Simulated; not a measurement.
Reaction (atomization): `CC[N]([GeH3])[SiH](C)C` → 4 C• + Ge• + 15 H• + N• + Si•

Computed with an electronic-structure code on PBE0-D4/def2-TZVP structures; ΔE is electronic, products minus reactants. CBS: MP2 limit from def2 TZ/QZ plus the TZ coupled-cluster correction, frozen cores. This one scheme is used for every species, atoms too. For atomizations the MP2-based limit and the directly extrapolated one differ by several kJ/mol either way, and by 10 to 25 for some Ge, Se and Sn compounds, so smaller differences from it don't rank the levels. DFT in def2-TZVPP. No spin–orbit coupling; open shells (•) take unrestricted orbitals. Spin–orbit coupling would lower the free atoms: a little for C, Si; clearly for Ge. For Ge outer-core shells are correlated without core-valence functions, so the limit isn't a true one: a few kJ/mol of doubt a bond, and 10 to 20 or more in all where bonds break to atoms. Scalar relativity is left out up to krypton. Each species was taken in one conformer, which may not be the lowest.

```tsv
level	ΔE (eV)	difference from CCSD(T)/CBS
LDA (SPW92)	92.52	10.23
PBE-D4	82.88	0.59
BHLYP-D4	80.74	-1.55
revPBE	79.63	-2.66
PBE0	81.67	-0.62
BHLYP	80.00	-2.29
MP2/def2-SVP	78.16	-4.13
MP2/def2-TZVPP	80.81	-1.48
MP2/CBS(def2)	82.60	0.31
CCSD/CBS(def2)	81.35	-0.94
CCSD(T)/CBS	82.29	0
```

Largest T1 diagnostic among the species: 0.012.

The D4 term adds +0.95 eV with B3LYP and +0.51 eV with PBE0; it sums over pairs of atoms, weighted by their polarisabilities, and B3LYP, whose exchange is more repulsive, gets the larger term. In def2-TZVPP, CCSD(T) changes the Hartree–Fock value by +19.21 eV (the triples alone add +0.95 eV) and MP2 changes it by +19.52 eV; breaking electron pairs costs correlation energy, which Hartree–Fock lacks.

B3LYP here is the variant with VWN-RPA as its local correlation; programs differ in this.

Wall-clock times of runs on species here (22 atoms): CCSD(T)/def2-SVP single point, 12 s; PBE-D4/def2-TZVPP single point, 13 s; PBE0-D4/def2-TZVPP single point, 24 s; CCSD(T)/def2-TZVPP single point, 33 s; BHLYP-D4/def2-TZVPP single point, 56 s; PBE0-D4/def2-TZVP relaxation, 62 s. They ran on one NVIDIA H100 GPU, with 5 threads of AMD EPYC 7R13. The hosts and some GPUs were shared with other jobs. The program was a development build.
